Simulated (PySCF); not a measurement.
Intended: CH$_{4}$N$_{2}$S, charge +1, doublet, at a GFN2-xTB geometry (a state made from the parent by changing its charge; the spin is typed, not shown lowest), TPSS/def2-SVP run with PySCF.

Here is a job for PySCF.
```python
from pyscf import gto, scf, dft

mol = gto.M(
    atom='''
N     0.85701023   -1.23389854   -0.33776127
C    -0.09092390   -0.36993804   -0.03277824
N    -1.34163823   -0.73788600    0.16305192
S     0.32162045    1.30856292    0.11594481
H     0.67048975   -2.22384010   -0.43665512
H     1.80925744   -0.92929171   -0.48350750
H    -1.63576943   -1.70355071    0.08866988
H    -2.05196560   -0.05820427    0.39601073
''',
    basis='def2-svp',
    charge=1,
    spin=1,
    verbose=3,
)

mf = dft.UKS(mol)
mf.xc = 'tpss,'
mf.kernel()
```

What the program printed (banner, timings and long lists left out):

```
converged SCF energy = -546.351798384519  <S^2> = 0.75558398  2S+1 = 2.0055762
```

Find the mistake and give the fix.

A comma was put behind the name, which keeps the exchange part alone. The run ends without an error, but with the wrong result: -546.35180 Eh against -547.73942 Eh for the correct input (870.7 kcal/mol). Signs: functional in use tpss, in place of tpss; <S^2> 0.76 in place of 0.75. Mend: 'tpss'.
```diff
 mf = dft.UKS(mol)
-mf.xc = 'tpss,'
+mf.xc = 'tpss'
 mf.kernel()
```
